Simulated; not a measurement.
Results of a calculation; reference values are marked as such.
All-electron atom: Cm4+ in [Rn] 5f6 (the NIST ground configuration). Level of theory: scalar-relativistic Kohn-Sham, PBE, spin-polarised, spherical densities, point nucleus; open shells are filled with parallel spins first (spin-orbit coupling, left out, can overturn this in heavy ions) (a radial shooting solver on a logarithmic mesh with Libxc functionals).

Local quantities along the radius. ELF = 1/(1 + alpha^2) is the electron localisation function; alpha = (tau - tau_W)/tau_unif compares the Pauli kinetic energy density with that of the uniform gas (summed over spins); 4 pi r^2 rho is in e/bohr. tau is taken from the large components.

r (bohr)	ELF	alpha	4 pi r^2 rho
0.001113	1.000	0.02121	32.05
0.001296	0.999	0.02324	38.39
0.001509	0.999	0.02574	45.70
0.001757	0.999	0.02887	54.04
0.002045	0.999	0.03283	63.39
0.002362	0.999	0.03763	73.10
0.00275	0.998	0.04423	84.08
0.003201	0.997	0.05307	95.51
0.003726	0.996	0.06516	107.0
0.004338	0.993	0.08210	117.8
0.00505	0.989	0.1065	127.4
0.005832	0.981	0.1401	134.5
0.00679	0.964	0.1933	139.3
0.007904	0.930	0.2753	140.8
0.009202	0.861	0.4021	138.9
0.01071	0.739	0.5937	134.4
0.01247	0.575	0.8599	128.6
0.01452	0.425	1.163	123.9
0.01677	0.346	1.375	122.9
0.01952	0.344	1.381	127.8
0.02272	0.422	1.171	139.7
0.02645	0.553	0.8985	157.0
0.0308	0.675	0.6936	175.4
0.03585	0.740	0.5930	188.4
0.04141	0.737	0.5974	190.8
0.0482	0.655	0.7250	181.6
0.05612	0.500	0.9999	165.5
0.06533	0.369	1.307	153.0
0.07605	0.367	1.314	153.5
0.08854	0.496	1.008	167.3
0.1023	0.641	0.7480	182.1
0.119	0.704	0.6488	183.7
0.1386	0.633	0.7614	163.9
0.1613	0.434	1.143	134.5
0.1878	0.312	1.486	116.9
0.2186	0.417	1.181	121.1
0.2525	0.616	0.7894	133.6
0.294	0.714	0.6334	133.4
0.3422	0.667	0.7065	110.6
0.3984	0.478	1.045	78.18
0.4638	0.310	1.492	55.05
0.5399	0.380	1.277	46.72
0.6286	0.584	0.8442	44.68
0.7259	0.642	0.7460	40.22
0.8451	0.561	0.8845	31.84
0.9838	0.450	1.105	23.53
1.145	0.433	1.145	17.71
1.333	0.515	0.9705	13.69
1.552	0.596	0.8228	10.04
1.793	0.597	0.8210	6.602
2.087	0.493	1.013	3.534
2.429	0.294	1.549	1.521
2.828	0.106	2.910	0.5141
3.293	0.021	6.805	0.1318
3.833	0.002	20.41	0.02442
4.427	0.000	74.79	0.003514
5.153	0.000	395.3	0.0003037

On this mesh the ELF has minima near r = 0.020, 0.076, 0.19, 0.46, 1.1 bohr, which separate the shells, and maxima near 0.036 (0.74), 0.12 (0.70), 0.29 (0.71), 0.73 (0.64), 1.8 (0.60).

Timing: the run behind this needed 0.51 s (wall time) on one thread of Arm Neoverse N1. The host was shared with other jobs, which can slow a run.
